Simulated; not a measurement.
Consider the ligand exchange at the Si–C bond: `C#C[SiH](F)F` + `[SH][GeH3]` → `F[SiH](F)[S][GeH3]` + acetylene.

Program: an electronic-structure code. Geometries: PBE0-D4/def2-TZVP. ΔE: electronic, gas phase. CBS: MP2 limit from def2 TZ/QZ plus the TZ coupled-cluster correction, frozen cores. This one scheme is used for every species. DFT in def2-TZVPP. B3LYP here is the variant with VWN-RPA as its local correlation; programs differ in this. For Ge outer-core shells are correlated without core-valence functions, which leaves a few kJ/mol of doubt a bond. Scalar relativity is left out up to krypton. One conformer a species, not always the lowest.

`C#C[SiH](F)F`:

```xyz
7

C     0.005   -1.061   -1.662
C    -0.011   -0.406   -0.650
Si    0.032    0.542    0.888
F     0.051    2.086    0.546
F    -1.287    0.252    1.713
H     0.012   -1.637   -2.559
H     1.197    0.224    1.724
```

`[SH][GeH3]`:

Z-matrix (Å, degrees):
```
Ge
S 1 2.224
H 1 1.536 2 110.4
H 1 1.533 2 104.8 3 119.2
H 1 1.536 2 110.4 3 -121.7
H 2 1.343 1 94.6 3 60.6
```

`F[SiH](F)[S][GeH3]`:

Cartesian coordinates in Å:
```
F -1.453 0.065 -1.801
Si 0.124 0.085 -1.628
F 0.475 1.580 -1.218
S 0.768 -1.263 -0.163
Ge -0.042 -0.206 1.647
H 0.744 -0.229 -2.924
H -1.374 0.458 1.285
H -0.230 -1.316 2.685
H 0.988 0.826 2.117
```

`C#C`:

```xyz
4

C    -0.227   -0.047   -0.552
C     0.227    0.047    0.552
H    -0.630   -0.130   -1.534
H     0.630    0.130    1.534
```

CCSD(T)/CBS gives -7.6 kcal/mol.

Q: Another level gave -7.3 kcal/mol. Which?
A. HF/def2-TZVPP
B. CCSD/def2-TZVPP
C. PBE0-D4/def2-TZVPP
D. B3LYP-D4/def2-TZVPP

A: D. B3LYP-D4 -7.3, HF/def2-TZVPP -4.8, CCSD/def2-TZVPP -6.2, PBE0-D4 -8.3 kcal/mol.

Largest T1 diagnostic among the species: 0.013.

The D4 term adds −1.9 kcal/mol with B3LYP and −1.0 kcal/mol with PBE0; it sums over pairs of atoms, weighted by their polarisabilities, and B3LYP, whose exchange is more repulsive, gets the larger term. In def2-TZVPP, CCSD(T) changes the Hartree–Fock value by −1.8 kcal/mol (the triples alone add −0.4 kcal/mol) and MP2 changes it by −2.5 kcal/mol.

CCSD(T)/CBS has its own doubt, a few kJ/mol and more with outer-core shells, so smaller differences from it don't rank the levels.

Wall-clock times of runs on species here (4 to 9 atoms): PBE0-D4/def2-TZVPP single point (4 runs), 0.4 to 2.7 s each on 2 to 4 threads; B3LYP-D4/def2-TZVPP single point (4 runs), 0.45 to 4 s each on 2 to 4 threads; PBE0-D4/def2-TZVP relaxation (4 runs), 2.4 to 47 s each on 2 to 4 threads; CCSD(T)/def2-TZVPP single point (4 runs), 1.1 s to 2.1 min each on 2 to 4 threads; PBE0-D4/def2-TZVP vibrational analysis (3 runs), 6 to 67 s each on 2 threads. The processor was Intel Xeon Platinum 8488C (where recorded). Some hosts were shared with other jobs. The program was a development build.
